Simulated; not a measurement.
Ionisation ladder of californium, from Cf59+ to Cf66+. Each ion is in the ground configuration listed by NIST, and IE = E(next ion) - E(this ion). All-electron calculation, Dirac Kohn-Sham, PBE, spin-unpolarised, spherical densities, point nucleus; open shells fill j = l - 1/2 first. Program: a radial shooting solver on a logarithmic mesh with Libxc functionals.

species,configuration,E (hartree),"IE, Delta-SCF (eV)",-e(HOMO) (eV),HOMO,<r> HOMO (bohr),"IE, NIST (eV)",kind,error (eV)
Cf59+,[Kr] 4d3,-30331.5598,3835.6,3793.6,4d3/2,0.275,3828,theory,+7.6
Cf60+,[Kr] 4d2,-30190.6038,3919.9,3877.7,4d3/2,0.274,3915,theory,+4.9
Cf61+,[Kr] 4d1,-30046.5488,4004.8,3962.3,4d3/2,0.273,3998,theory,+6.8
Cf62+,[Kr],-29899.3762,4336.1,4295.6,4p3/2,0.285,4329,theory,+7.1
Cf63+,[Ar] 3d10 4s2 4p5,-29740.0291,4417.2,4376.6,4p3/2,0.284,4407,theory,+10.2
Cf64+,[Ar] 3d10 4s2 4p4,-29577.7011,4498.4,4457.8,4p3/2,0.283,4494,theory,+4.4
Cf65+,[Ar] 3d10 4s2 4p3,-29412.3864,4579.8,4539.1,4p3/2,0.282,4570,theory,+9.8
Cf66+,[Ar] 3d10 4s2 4p2,-29244.0811,5119.5,5074.3,4p1/2,0.255,5100,theory,+19.5

Reference values: NIST Atomic Spectra Database (exp. = measured, semi-emp. = semi-empirical, theory = theoretical value adopted there). The ionisation energy per charge of the ion left behind rises most, in proportion, at Cf66+ ([Ar] 3d10 4s2 4p2), from 69.391 to 76.410 eV. Spin polarisation and multiplet splitting are left out, so open shells lie too high by an amount that depends on their filling.

Beside tabulated values, note that spin-unpolarised runs miss the spin-polarisation part of the exchange energy of open shells.

Timing: 9 timed runs behind this took 0.12 to 4.4 s of wall time each (median 0.13 s), on one thread (processor not recorded).
